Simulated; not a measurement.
Ideal-gas functions of CH5BClN (`CNBCl`) at 800 K and 1 bar, from a frequency run at PBE0-D4/def2-TZVP.

Molar mass 77.32 g/mol, point group Cs (symmetry number 1), electronic degeneracy 1, moments of inertia 12.899, 212.413, 222.144 u Å². Harmonic wavenumbers (cm⁻¹, unscaled): 166, 195, 240, 398, 683, 809, 865, 1005, 1094, 1149, 1172, 1312, 1454, 1486, 1492, 1567, 2656, 3040, 3096, 3148, 3614.

Use S(trans) = R[1.5 ln M + 2.5 ln T − 1.1517]; rotational temperatures θ = 24.2544 K / I; S(rot) = R[ln(√π/σ · √(T³/θAθBθC)) + 1.5]; for each mode x = 1.438777 ν̃/T, S = R[x/(eˣ − 1) − ln(1 − e⁻ˣ)] and H = RT x/(eˣ − 1); 1 cm⁻¹ = 0.0119627 kJ/mol; R = 8.31446 J/(mol·K).

By hand: the entropy, in J/(mol·K).

Translation 183.6. Rotation: θ = 1.8803, 0.1142, 0.1092 K, giving 116.2. Vibration, mode by mode: 18.40, 17.07, 15.36, 11.27, 7.11, 5.89, 5.43, 4.44, 3.91, 3.62, 3.50, 2.87, 2.35, 2.24, 2.22, 2.00, 0.41, 0.23, 0.21, 0.19, 0.09, in all 108.8. Electronic 0.0. Sum 408.6 J/(mol·K).

By hand: H − E and G − E in kJ/mol, counted from the electronic energy.

Zero-point energy ½ × 30641 × 0.0119627 = 183.3; thermal vibration 46.2; translation, rotation and pV give 4 RT = 26.6. H − E = 256.1 kJ/mol, and G − E = 256.1 − 800 × 408.6/1000 = -70.8 kJ/mol.

Vibration gives 27 % of the entropy. The sum counts one conformer and one mirror image; others add a mixing term.

Wall times of runs on this molecule (9 atoms): PBE0-D4/def2-TZVP relaxation, 27 s; PBE0-D4/def2-TZVP vibrational analysis, 2 min. They ran on 2 threads (processor not recorded). The program was a development build.
